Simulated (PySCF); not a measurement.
## Radial density of Rf⁶¹⁺ (rutherfordium, charge +61)

r2SCAN0, [Kr] 4d7, high-spin 4F determinant. Calculation: PySCF 2.14, in an uncontracted even-tempered set (17 s from 9.5 bohr⁻², ratio 2.5; 11 p from 12 bohr⁻², ratio 2.5; 8 d from 12 bohr⁻², ratio 2.5; 4 f from 56 bohr⁻², ratio 2.7; 3 g from 85 bohr⁻², ratio 2.7); no relativity, point nucleus.

```json
{"r (bohr)": "0.000272", "4πr²ρ (e/bohr)": "0.7189", "4πr²(ρα − ρβ)": "0.0000"}
{"r (bohr)": "0.000458", "4πr²ρ (e/bohr)": "1.957", "4πr²(ρα − ρβ)": "0.0000"}
{"r (bohr)": "0.000771", "4πr²ρ (e/bohr)": "5.188", "4πr²(ρα − ρβ)": "0.0000"}
{"r (bohr)": "0.00130", "4πr²ρ (e/bohr)": "13.16", "4πr²(ρα − ρβ)": "0.0000"}
{"r (bohr)": "0.00218", "4πr²ρ (e/bohr)": "30.98", "4πr²(ρα − ρβ)": "0.0000"}
{"r (bohr)": "0.00367", "4πr²ρ (e/bohr)": "64.43", "4πr²(ρα − ρβ)": "0.0000"}
{"r (bohr)": "0.00617", "4πr²ρ (e/bohr)": "109.2", "4πr²(ρα − ρβ)": "0.0003"}
{"r (bohr)": "0.0104", "4πr²ρ (e/bohr)": "135.7", "4πr²(ρα − ρβ)": "0.0045"}
{"r (bohr)": "0.0175", "4πr²ρ (e/bohr)": "127.4", "4πr²(ρα − ρβ)": "0.0602"}
{"r (bohr)": "0.0294", "4πr²ρ (e/bohr)": "160.3", "4πr²(ρα − ρβ)": "0.5968"}
{"r (bohr)": "0.0494", "4πr²ρ (e/bohr)": "194.1", "4πr²(ρα − ρβ)": "3.3505"}
{"r (bohr)": "0.0831", "4πr²ρ (e/bohr)": "170.8", "4πr²(ρα − ρβ)": "6.1223"}
{"r (bohr)": "0.140", "4πr²ρ (e/bohr)": "143.6", "4πr²(ρα − ρβ)": "-0.0540"}
{"r (bohr)": "0.235", "4πr²ρ (e/bohr)": "81.67", "4πr²(ρα − ρβ)": "14.1229"}
{"r (bohr)": "0.395", "4πr²ρ (e/bohr)": "25.63", "4πr²(ρα − ρβ)": "4.2271"}
{"r (bohr)": "0.665", "4πr²ρ (e/bohr)": "0.2160", "4πr²(ρα − ρβ)": "0.0404"}
```

A non-relativistic calculation at this Z misses sizeable relativistic shifts. Spin-orbit coupling is strong in this species (close to jj coupling), so the high-spin LS determinant is a model state, not a physical level.

**Question.** Where is the radial spin density 4πr²(ρα − ρβ) most negative, and why is it negative at all?

**Answer.** Around r = 0.140 bohr, down to -0.0540 e/bohr: exchange with the open shell polarises the paired shells in an unrestricted calculation.
